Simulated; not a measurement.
One geometry of PTCDA (C24H8O6), several levels of theory.

```yaml
crystal:
  periodic: [false, false, false]
  atoms:
    - {symbol: O, position_ang: [-5.622818, -1.790868, 1.798330]}
    - {symbol: C, position_ang: [-4.988845, -1.147670, 0.993807]}
    - {symbol: O, position_ang: [-5.683258, -0.472407, -0.006259]}
    - {symbol: C, position_ang: [-5.107632, 0.307926, -1.005290]}
    - {symbol: O, position_ang: [-5.837314, 0.837496, -1.811520]}
    - {symbol: C, position_ang: [-3.630533, 0.424543, -0.995403]}
    - {symbol: C, position_ang: [-2.994396, 1.193135, -1.971403]}
    - {symbol: C, position_ang: [-1.596887, 1.313837, -1.976459]}
    - {symbol: C, position_ang: [-0.791641, 0.676213, -1.014313]}
    - {symbol: C, position_ang: [0.671377, 0.797449, -1.012974]}
    - {symbol: C, position_ang: [1.362482, 1.558440, -1.974210]}
    - {symbol: C, position_ang: [2.760731, 1.670057, -1.966129]}
    - {symbol: C, position_ang: [3.512812, 1.017920, -0.987826]}
    - {symbol: C, position_ang: [2.857841, 0.237860, 0.003373]}
    - {symbol: C, position_ang: [3.630430, -0.423289, 0.996320]}
    - {symbol: C, position_ang: [2.994224, -1.191031, 1.972947]}
    - {symbol: C, position_ang: [1.596765, -1.312353, 1.977557]}
    - {symbol: C, position_ang: [0.791628, -0.676057, 1.014441]}
    - {symbol: C, position_ang: [-0.671306, -0.798294, 1.012367]}
    - {symbol: C, position_ang: [-1.362300, -1.560685, 1.972576]}
    - {symbol: C, position_ang: [-2.760546, -1.672375, 1.964435]}
    - {symbol: C, position_ang: [-3.512739, -1.018860, 0.987139]}
    - {symbol: C, position_ang: [-2.857848, -0.237794, -0.003322]}
    - {symbol: C, position_ang: [-1.427262, -0.118840, -0.001712]}
    - {symbol: C, position_ang: [1.427278, 0.118645, 0.001581]}
    - {symbol: C, position_ang: [5.107510, -0.306411, 1.006388]}
    - {symbol: O, position_ang: [5.837137, -0.835269, 1.813134]}
    - {symbol: O, position_ang: [5.683193, 0.473254, 0.006868]}
    - {symbol: C, position_ang: [4.988886, 1.147092, -0.994235]}
    - {symbol: O, position_ang: [5.622919, 1.789495, -1.799348]}
    - {symbol: H, position_ang: [-3.612479, 1.696628, -2.729009]}
    - {symbol: H, position_ang: [-1.133404, 1.927047, -2.760233]}
    - {symbol: H, position_ang: [0.805890, 2.086101, -2.759656]}
    - {symbol: H, position_ang: [3.288921, 2.268068, -2.723029]}
    - {symbol: H, position_ang: [3.612215, -1.693409, 2.731369]}
    - {symbol: H, position_ang: [1.133224, -1.924803, 2.761891]}
    - {symbol: H, position_ang: [-0.805625, -2.089426, 2.757239]}
    - {symbol: H, position_ang: [-3.288657, -2.271386, 2.720598]}
basis:
  gaussian: {orbitals: 6-31G}
hamiltonian: {xc: {name: B3LYP}, dispersion: d4}
scf: {omitted_lower_state_checks: [starts]}
output: {orbitals: {seedname: orbitals}}
```

The file start.molden holds the orbitals of an earlier run on this structure, at another level or in another basis.

```sh
$ dft run in.yaml --threads 2 --pin off --events-out ev --progress --plain --max-ram 32768MiB --backend cuda --devices 0, --max-vram 18GiB
```

Shortened log:

```
Functional definition: B3LYP
3745 factors; integrals over basis functions are off by at most 2.0e-4 eV
mean field evaluation 1: about -37266.4313 eV, gradient 1.1e2 eV
mean field evaluation 2: about -37206.0442 eV, gradient 2.1e2 eV
mean field evaluation 4: about -37289.8127 eV, gradient 1.5e1 eV
mean field evaluation 8: about -37291.0057 eV, gradient 1.6e0 eV
mean field evaluation 16: about -37291.0130 eV, gradient 6.8e-4 eV
mean field -37291.01299221 eV, -1370.4194507074 hartree, gradient 1.5e-5 eV, S^2 0.000000; 0 other end points of the search recorded, 0 dependent functions left out
reference -37291.01338688 eV, -1370.4194652110 hartree; 100, 100 occupied and 186, 186 virtual orbitals, 3745 factors
Total energy: -37294.03251925 eV, -1370.5304162791 hartree
Checks for a lower state left out: starts
```

Hardware: 2 threads of AMD EPYC 7R13 on a shared host and a share (18 GiB) of an NVIDIA H100 80GB HBM3. Wall time 7.5 s, peak host memory 1.1 GiB.

The first input with `gaussian: {orbitals: def2-SVP, fitting: {mean_field: def2-universal-jkfit}, initial_orbitals: start.molden}`, `hamiltonian: {xc: {name: LC-wPBE, parameters: {omega: 0.3/bohr}}}` (abridged; 6 s):

```
Functional definition: LC-wPBE
mean field -37247.09123105 eV, -1368.8053557558 hartree, gradient 1.7e-5 eV, S^2 0.000000
Total energy: -37247.09123106 eV, -1368.8053557564 hartree
Checks for a lower state left out: starts
```

As the first input, with `gaussian: {orbitals: STO-3G}`, `hamiltonian: {xc: hf}` (abridged; 2.7 s):

```
Functional definition: HF
mean field -36612.64820269 eV, -1345.4900045045 hartree, gradient 2.2e-5 eV, S^2 0.000000
Total energy: -36612.64820269 eV, -1345.4900045045 hartree
Checks for a lower state left out: starts
```

The first input with `gaussian: {orbitals: def2-SVP, fitting: {mean_field: def2-universal-jkfit}, initial_orbitals: start.molden}`, `hamiltonian: {xc: pbe0, dispersion: d4}` (abridged; 4.9 s):

```
Functional definition: PBE0
mean field -37234.04057788 eV, -1368.3257530981 hartree, gradient 1.4e-5 eV, S^2 0.000000
Total energy: -37235.70333035 eV, -1368.3868581240 hartree
Checks for a lower state left out: starts
```

First input, but with `gaussian: {orbitals: def2-SVP, fitting: {mean_field: def2-universal-jkfit}, initial_orbitals: start.molden}`, `hamiltonian: {xc: {name: LC-wPBE, parameters: {omega: 0.15/bohr}}}` (abridged; 6 s):

```
Functional definition: LC-wPBE
mean field -37241.93913773 eV, -1368.6160198187 hartree, gradient 2.2e-5 eV, S^2 0.000000
Total energy: -37241.93913780 eV, -1368.6160198213 hartree
Checks for a lower state left out: starts
```

Geometry: PBE-D4/def2-SVP.

B3LYP takes the VWN-RPA correlation. Single mean-field runs in def2-SVP are fitted with def2-universal-jkfit. The restricted singlet is unstable towards broken spin symmetry in Hartree–Fock (as tested in another run); at HF/STO-3G this wasn't settled.
